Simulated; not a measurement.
Born–Oppenheimer molecular dynamics of BClFH4N (8 atoms, charge 0, multiplicity 1). It starts at the highest image of a converged band. Of that band: The profile has 2 maxima (images 2, 5) with wells between them (image 4): this band takes more than one step, which may be the mechanism or a detour left from its start path. Neighbouring images differ by up to 1.5 eV, so the band resolves the path poorly. A vibrational analysis at the climbing image gives one clearly imaginary mode, 820i cm⁻¹: a first-order saddle point.

These are results of RKS BLYP-D4/def2-SVP, not measurements.

```json
{"ensemble": "NVE (velocity Verlet)", "time step": "0.5 fs", "steps asked": "200", "starting velocities drawn for": "100 K", "seed": "2093"}
```

First frame:

```xyz
8
Properties=species:S:1:pos:R:3
B 0.095 0.172 0.048
H 0.251 -0.006 1.425
N 1.320 -0.161 -0.589
H 1.291 -0.324 -1.598
H 2.195 0.278 -0.298
F -1.091 -0.314 -0.345
Cl -0.214 2.342 0.411
H 0.093 0.937 1.311
```

(1) How far do the bonds stretch over the last three quarters of this one trajectory? (Pairs bonded in most of those frames.)

Results:

(1) 
```tsv
bond	mean (Å)	spread (Å)	shortest	longest
B1–N3	1.425	0.043	1.35	1.50
B1–F6	1.345	0.036	1.29	1.42
B1–Cl7	1.831	0.106	1.69	2.09
H2–H8	0.772	0.025	0.73	0.81
N3–H4	1.035	0.019	1.00	1.07
N3–H5	1.025	0.013	1.00	1.06
```

Mean temperature of the second half: 1656 K. The conserved energy stayed within 0.14 meV per atom of its start (net change 0.013 meV per atom), so the integration is sound. The kinetic energy rose, since the run started high on the potential surface and went downhill. It ends in pieces (BClFH2N + H2), so much of that is their flight and rotation, not heat. A run of 0.1 ps of so small a system gives no equilibrium averages. The orbitals stay closed-shell, which can raise the energy where a bond breaks towards radicals; this wasn't checked here.

Time of the run: 6.5 min on 1 thread of Arm Neoverse V1 (shared host), peak memory 0.13 GiB.
